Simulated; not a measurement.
Geometry optimisation, DFT PBE, scalar-relativistic, plane waves, PAW.

input.yaml

```yaml
crystal:
  lattice:
    - [5.048742, 0.0, 0.0]
    - [2.524371, 4.372339, 0.0]
    - [0.0, 0.0, 17.486426]
  atoms:
    - { symbol: H, position: [0.1666667, 0.1666667, 0.0571872] }
    - { symbol: H, position: [0.6666667, 0.1666667, 0.0571872] }
    - { symbol: H, position: [0.1666667, 0.6666667, 0.0571872] }
    - { symbol: H, position: [0.6666667, 0.6666667, 0.0571872] }
    - { symbol: C, position: [0.1666667, 0.1666667, 0.1200932] }
    - { symbol: C, position: [0.6666667, 0.1666667, 0.1200932] }
    - { symbol: C, position: [0.1666667, 0.6666667, 0.1200932] }
    - { symbol: C, position: [0.6666667, 0.6666667, 0.1200932] }
    - { symbol: C, position: [-0.1666667, 0.3333333, 0.1495609] }
    - { symbol: C, position: [0.3333333, 0.3333333, 0.1495609] }
    - { symbol: C, position: [-0.1666667, 0.8333333, 0.1495609] }
    - { symbol: C, position: [0.3333333, 0.8333333, 0.1495609] }
    - { symbol: C, position: [-0.1666667, 0.3333333, 0.237964] }
    - { symbol: C, position: [0.3333333, 0.3333333, 0.237964] }
    - { symbol: C, position: [-0.1666667, 0.8333333, 0.237964] }
    - { symbol: C, position: [0.3333333, 0.8333333, 0.237964] }
    - { symbol: C, position: [0.0, 0.0, 0.2674318] }
    - { symbol: C, position: [0.5, 0.0, 0.2674318] }
    - { symbol: C, position: [0.0, 0.5, 0.2674318] }
    - { symbol: C, position: [0.5, 0.5, 0.2674318] }
    - { symbol: Cl, position: [0.5, 0.0, 0.3709406] }
    - { symbol: Cl, position: [0.0, 0.5, 0.3709406] }
    - { symbol: Cl, position: [0.5, 0.5, 0.3709406] }
    - { symbol: C, position: [0.0126683, -0.0042342, 0.5059025], spin: 1.0 }
    - { symbol: F, position: [-0.0348236, -0.2254761, 0.4805748] }
    - { symbol: F, position: [0.2811783, -0.0517152, 0.4805748] }
    - { symbol: F, position: [-0.2084003, 0.2642542, 0.4805748] }
    - { symbol: F, position: [0.0126683, -0.0042342, 0.5819614] }
magnetization:
  spin_polarized: true
basis:
  ecutwfc: 420.0
kpoints:
  mp_grid: { grid: [3, 3, 1] }
hamiltonian:
  xc: pbe
  pseudopotentials: { kind: paw, paw: { folder: soft_1 } }
scf:
  occupations: { method: gaussian, width: 0.05 }
  lower_state_search: "off"
relax:
  f_tol: 0.03
  max_steps: 60
  adjacent_minimum: "off"
  constraints: [{ sites: [0, 1, 2, 3, 4, 5, 6, 7, 8, 9, 10, 11] }]
```

Launched with:

```bash
$ dft run input.yaml --threads 4 --pin off --max-ram 10240MiB --backend cpu --events-out ev --progress --plain --runs-dir out
```

**Question.** Where does it end, and by what steps?

**Answer.** It converged. Limits of this set-up: thin slab, slab without dipole correction, no dispersion correction for a molecule that may bind weakly. After 15 steps the energy has fallen by 3.314 eV; F26 moved furthest, 1.87 Å.

```tsv
step	energy less start (eV)	largest force component (eV/Å)	accepted
0	0.0000	2.327	yes
1	-1.1472	0.730	yes
2	-1.5253	0.363	yes
3	-1.9006	0.636	yes
4	-2.2869	0.978	yes
5	-2.8216	1.054	yes
6	-3.2299	0.671	yes
7	-3.2872	0.452	yes
8	-3.2970	0.210	yes
9	-3.3020	0.097	yes
10	-3.3020	0.100	yes
11	-3.3105	0.050	yes
12	-3.3131	0.047	yes
13	-3.3137	0.051	yes
14	-3.3139	0.033	yes
15	-3.3140	0.013	yes
```

```xyz
28
Lattice="5.0487 0.0000 0.0000 2.5244 4.3723 0.0000 0.0000 0.0000 17.4864" Properties=species:S:1:pos:R:3
H 1.262 0.729 1.000
H 3.787 0.729 1.000
H 2.524 2.915 1.000
H 5.049 2.915 1.000
C 1.262 0.729 2.100
C 3.787 0.729 2.100
C 2.524 2.915 2.100
C 5.049 2.915 2.100
C 0.000 1.457 2.615
C 2.524 1.457 2.615
C 1.262 3.644 2.615
C 3.787 3.644 2.615
C -0.031 1.450 4.180
C 2.524 1.457 4.199
C 1.284 3.621 4.180
C 3.796 3.674 4.180
C 0.000 0.000 4.542
C 2.598 0.004 4.690
C 1.229 2.120 4.690
C 3.746 2.248 4.690
Cl 3.156 0.009 6.452
Cl 0.954 1.635 6.452
Cl 3.463 2.728 6.452
C 0.054 -0.018 10.657
F -0.553 -1.118 10.208
F 1.330 -0.015 10.265
F -0.566 1.065 10.185
F 0.006 -0.004 12.002
```

Run time: 3 min on 4 threads of AMD EPYC 7R32 (Zen 2) (shared host), peak memory 1.4 GiB.
